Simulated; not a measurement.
Start from `N[SiH2]B[CH2][AlH2]` and change one atom or group to get `OB[CH2][AlH2]`.

PBE0-D4/def2-TZVP geometries, multiplicity 1. Each molecule was computed in one conformer, which needn't be the lowest. `N[SiH2]B[CH2][AlH2]` holds a close contact that its SMILES doesn't draw: H···Al 1.86 Å.

| property | `N[SiH2]B[CH2][AlH2]` |
| --- | --- |
| HOMO energy (ωB97M-V/def2-TZVPP) / eV | -9.81 |
| size of the dipole moment (ωB97M-V/def2-TZVPP) / D | 2.06 |
| LUMO energy (PBE/def2-TZVPP) / eV | -2.28 |
| LUMO energy (B3LYP/def2-TZVPP) / eV | -1.57 |
| HOMO–LUMO gap (PBE0/def2-TZVPP) / eV | 6.22 |
| HOMO energy (B3LYP/def2-TZVPP) / eV | -7.45 |

**Question.** What does the change do to each property? (Best estimate.)

**Answer.** The program gave:
```csv
property,`OB[CH2][AlH2]`,shift
HOMO energy (ωB97M-V/def2-TZVPP) / eV,-10.09,-0.28
size of the dipole moment (ωB97M-V/def2-TZVPP) / D,0.99,-1.07
LUMO energy (PBE/def2-TZVPP) / eV,-2.22,0.06
LUMO energy (B3LYP/def2-TZVPP) / eV,-1.65,-0.08
HOMO–LUMO gap (PBE0/def2-TZVPP) / eV,6.46,0.24
HOMO energy (B3LYP/def2-TZVPP) / eV,-7.67,-0.22
```

Dipoles are sizes alone; their direction can turn.

B3LYP here is the variant with VWN-RPA as its local correlation; programs differ in this.

Positive LUMOs are unbound, so they and the gaps depend on the basis.

Wall times of runs on species here (10 to 14 atoms): PBE0-D4/def2-TZVPP single point (2 runs), 3.6 to 4.6 s each on 2 to 4 threads; B97M-V/def2-TZVPP single point, 13 s on 2 threads; PBE0-D4/def2-TZVP relaxation (2 runs), 35 to 91 s each on 2 to 4 threads; PBE0-D4/def2-TZVP vibrational analysis, 2.6 min on 2 threads. The processor was Arm Neoverse V1. The hosts were shared, so the times are rough. The program was a development build.
